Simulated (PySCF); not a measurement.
The aim was a calculation of Cl2In, doublet, at a GFN2-xTB geometry (such geometries of metal compounds can be far from the true shape) (the spin is typed, not shown lowest) (core potentials on In) with PySCF with SVWN5/def2-SVP.

Input for PySCF:
```python
from pyscf import gto, scf, dft

mol = gto.Mole()
mol.atom = '''
In
Cl 1 2.406122
Cl 1 2.406122 2 2.021615
'''
mol.basis = 'def2-svp'
mol.ecp = {'In': 'def2-svp'}
mol.charge = 0
mol.spin = 1
mol.verbose = 4
mol.build()

mf = dft.UKS(mol)
mf.xc = 'lda,vwn'
mf.kernel()
```

What the program printed (banner, timings and long lists left out):

```
PySCF version 2.14.0

[INPUT] verbose = 4
[INPUT] num. atoms = 3
[INPUT] num. electrons = 55
[INPUT] charge = 0
[INPUT] spin (= nelec alpha-beta = 2S) = 1
[INPUT] symmetry False subgroup None
[INPUT] Mole.unit = angstrom
[INPUT] Symbol           X                Y                Z      unit          X                Y                Z       unit  Magmom
[INPUT]  1 In     0.000000000000   0.000000000000   0.000000000000 AA    0.000000000000   0.000000000000   0.000000000000 Bohr   0.0
[INPUT]  2 Cl     2.406122000000   0.000000000000   0.000000000000 AA    4.546911602291   0.000000000000   0.000000000000 Bohr   0.0
[INPUT]  3 Cl     2.404624405524   0.000000000000   0.084879604397 AA    4.544081558885   0.000000000000   0.160399205871 Bohr   0.0

nuclear repulsion = 1958.5038406736
number of shells = 26
number of NR pGTOs = 133
number of NR cGTOs = 62
basis = def2-svp
ecp = {'In': 'def2-svp'}

******** <class 'pyscf.dft.uks.UKS'> ********
method = UKS
initial guess = minao
damping factor = 0
level_shift factor = 0
DIIS = <class 'pyscf.scf.diis.CDIIS'>
diis_start_cycle = 1
diis_space = 8
diis_damp = 0
SCF conv_tol = 1e-09
SCF conv_tol_grad = None
SCF max_cycles = 50
direct_scf = True
direct_scf_tol = 1e-13
number electrons alpha = 28  beta = 27
XC library pyscf.dft.libxc version 7.1.2
    S. Lehtola, C. Steigemann, M. J. T. Oliveira, and M. A. L. Marques,  SoftwareX 7, 1–5 (2018)
XC functionals = lda,vwn
    P. A. M. Dirac,  Math. Proc. Cambridge Philos. Soc. 26, 376 (1930)
    F. Bloch,  Z. Phys. 57, 545 (1929)
    S. H. Vosko, L. Wilk, and M. Nusair,  Can. J. Phys. 58, 1200 (1980)
radial grids:
    Treutler-Ahlrichs [JCP 102, 346 (1995); DOI:10.1063/1.469408] (M4) radial grids

becke partition: Becke, JCP 88, 2547 (1988); DOI:10.1063/1.454033
pruning grids: <function nwchem_prune>
grids dens level: 3
symmetrized grids: False
atomic radii adjust function: <function treutler_atomic_radii_adjust>
small_rho_cutoff = 0
Set gradient conv threshold to 3.16228e-05
tot grids = 59640
init E= -314.240215273408

cycle= 1 E= -33.3358765746484  delta_E=  281  |g|= 1.79  |ddm|= 1.94e+03
cycle= 2 E= -11.450722561523  delta_E= 21.9  |g|= 6.36  |ddm|= 1.05e+04
cycle= 3 E= -32.8986248168108  delta_E= -21.4  |g|= 1.21  |ddm|= 1.01e+04
cycle= 4 E= -31.4874117029988  delta_E= 1.41  |g|= 1.62  |ddm|=  704
cycle= 5 E= -34.2580962693112  delta_E= -2.77  |g|= 0.363  |ddm|=  427
cycle= 6 E= -34.3980308399427  delta_E= -0.14  |g|= 0.0901  |ddm|=  130
cycle= 7 E= -34.4029333091594  delta_E= -0.0049  |g|= 0.0514  |ddm|= 40.4
cycle= 8 E= -34.4047599319833  delta_E= -0.00183  |g|= 0.0307  |ddm|= 34.4
cycle= 9 E= -34.4051826439809  delta_E= -0.000423  |g|= 0.0214  |ddm|=  8.3
cycle= 10 E= -34.405454548657  delta_E= -0.000272  |g|= 0.0123  |ddm|= 6.43
cycle= 11 E= -34.4055893290492  delta_E= -0.000135  |g|= 0.00117  |ddm|= 5.45
cycle= 12 E= -34.4055908869013  delta_E= -1.56e-06  |g|= 0.000248  |ddm|= 1.07
cycle= 13 E= -34.4055911018684  delta_E= -2.15e-07  |g|= 9.88e-05  |ddm|= 0.949
cycle= 14 E= -34.4055911115574  delta_E= -9.69e-09  |g|= 4.99e-05  |ddm|= 0.151
cycle= 15 E= -34.4055911125897  delta_E= -1.03e-09  |g|= 9.19e-06  |ddm|= 0.0544
cycle= 16 E= -34.4055911147134  delta_E= -2.12e-09  |g|= 6.53e-07  |ddm|= 0.00739
cycle= 17 E= -34.4055911165337  delta_E= -1.82e-09  |g|= 2.27e-07  |ddm|= 0.000382
cycle= 18 E= -34.4055911164651  delta_E= 6.87e-11  |g|= 4.36e-08  |ddm|= 0.000218
Extra cycle  E= -34.4055911151645  delta_E= 1.3e-09  |g|= 1.18e-07  |ddm|= 5.74e-05
converged SCF energy = -34.4055911151645  <S^2> = 0.77522203  2S+1 = 2.025065
```

Q: Find the mistake and give the fix.

A: The angle in row 3 of the Z-matrix is in radians. The run ends without an error, but with the wrong result: -34.40559 Eh against -1107.04258 Eh for the correct input (1072.64 Eh). Signs: nuclear repulsion 1958.50 Eh in place of 194.54 Eh; <S^2> 0.78 in place of 0.75. Mend: give it in degrees.
```diff
 Cl 1 2.406122
-Cl 1 2.406122 2 2.021615
+Cl 1 2.406122 2 115.830029
 '''
```
